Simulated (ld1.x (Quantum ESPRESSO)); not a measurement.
**How hard is this Se (Z = 34) TM potential?**

selenium (Se), norm-conserving Troullier–Martins (Kleinman–Bylander form), made with ld1.x (Quantum ESPRESSO) 7.5 (PW91, scalar-relativistic). Core [Ar] 3d10, reference 4s2 4p4. Waves: 4s (bound): rc 1.30 bohr; 4d channel at 0.25 Ry: rc 1.70 bohr; 4p (bound): rc 1.80 bohr. Local part: the p channel. Core correction: a·sin(br)/r model core, default radius (core density twice the valence density).

The pseudo-atom Hamiltonian at the reference potential is diagonalised in spherical Bessel functions j_l(qr) that vanish at 20 bohr, with q² up to the cutoff. All-electron valence levels (Ry): 4s -1.2760, 4p -0.4822.

**Question.** How do the lowest levels (Ry) of each channel move with the cutoff, and are there ghosts?

**Answer.**

| cutoff (Ry) | s #1 | d #1 | d #2 | p #1 | p #2 | f #1 | Σ f·Δε (mRy) |
| --- | --- | --- | --- | --- | --- | --- | --- |
| 8 | -1.1211 | 0.0693 | 0.1389 | -0.4711 | 0.0315 | 0.1198 | 354.1 |
| 15 | -1.2478 | 0.0692 | 0.1387 | -0.4758 | 0.0313 | 0.1198 | 82.2 |
| 21 | -1.2598 | 0.0690 | 0.1375 | -0.4803 | 0.0311 | 0.1198 | 39.9 |
| 35 | -1.2672 | -5.7107 | 0.0703 | -0.4820 | 0.0310 | 0.1198 | 18.6 |
| 45 | -1.2733 | -12.2088 | 0.0699 | -0.4821 | 0.0310 | 0.1198 | 5.8 |
| 60 | -1.2747 | -14.5450 | 0.0699 | -0.4822 | 0.0310 | 0.1198 | 2.7 |
| 80 | -1.2752 | -14.6235 | 0.0698 | -0.4822 | 0.0310 | 0.1198 | 1.5 |
| 110 | -1.2758 | -14.6390 | 0.0698 | -0.4822 | 0.0310 | 0.1198 | 0.3 |
| 400 | -1.2760 | -14.6590 | 0.0698 | -0.4822 | 0.0310 | 0.1198 | 0.0 |

Result: ghost state, extra bound levels that the all-electron valence spectrum of the same l lacks: d at -199.4 eV (a true bound ghost makes a file unfit for plane-wave use); 10 mRy is reached at 40 Ry and 1 mRy at 90 Ry.

Time and hardware: the calculation behind this took 1.3 s on one thread (processor not recorded).
